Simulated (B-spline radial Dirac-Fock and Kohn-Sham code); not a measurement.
# The M4-N45N45 Auger spectrum of Bk³⁺

System: the Bk³⁺ ion in the configuration [Rn] 5f8, inside a Watson sphere of charge -3 and radius 2.7 Å (a model of the Madelung potential; inside it an electron's potential energy is raised by 16.0 eV).

Input file task.json (cfg lists n, l and occupation; rrms is the nuclear radius in fm):

```json
{"items": [{
  "Z": 97,
  "q": 3,
  "cfg": [[1, 0, 2], [2, 0, 2], [2, 1, 6], [3, 0, 2], [3, 1, 6], [3, 2, 10], [4, 0, 2], [4, 1, 6], [4, 2, 10], [4, 3, 14], [5, 0, 2], [5, 1, 6], [5, 2, 10], [5, 3, 8], [6, 0, 2], [6, 1, 6]],
  "A": 247,
  "rrms": 5.8153,
  "watson": [-3, 2.7],
  "do": ["binding", "quiet", "double"]
}]}
```

Launch: `python xray_run.py task.json out`

Model: multi-electron Dirac-Fock with separately optimised hole states, Breit and Lamb-shift corrections added in first order. Program: an atomic code on a B-spline grid. The two-hole levels come from diagonalising the Coulomb interaction among the jj configurations; intensities are independent-particle Coulomb rates. Kinetic energies are from the vacuum level. The model has no electron correlation. Open outer shells are spectators and are not coupled to the holes.

| kinetic energy (eV) | J | leading jj holes (weight) | leading LS term (weight) |
| --- | --- | --- | --- |
| 2365.0 | 0 | N4N4 (0.99) | ³P0 (0.52) |
| 2377.8 | 2 | N4N4 (1.00) | ³F2 (0.62) |
| 2429.3 | 4 | N4N5 (1.00) | ¹G4 (0.85) |
| 2430.1 | 1 | N4N5 (1.00) | ³P1 (1.00) |
| 2432.3 | 2 | N4N5 (1.00) | ³P2 (0.51) |
| 2437.4 | 3 | N4N5 (1.00) | ³F3 (1.00) |
| 2477.6 | 0 | N5N5 (0.99) | ¹S0 (0.52) |
| 2488.3 | 2 | N5N5 (1.00) | ¹D2 (0.49) |
| 2492.8 | 4 | N5N5 (1.00) | ³F4 (0.85) |

The intensity is shared as follows: 2429.3 eV 28.8 %, 2377.8 eV 25.7 %, 2437.4 eV 14.3 %, 2432.3 eV 13.2 %, 2430.1 eV 8.9 %, 2365.0 eV 8.4 %, 2488.3 eV 0.4 %, 2492.8 eV 0.1 %, 2477.6 eV 0.1 %.

The strongest line, by its leading LS label ¹G4, lies at 2429.3 eV. The mean weight of the leading component is 1.00 in jj and 0.71 in LS coupling, so jj labels describe these levels better.

Values without a named source are computed, but for edge energies of neutral atoms, which are taken from tables.
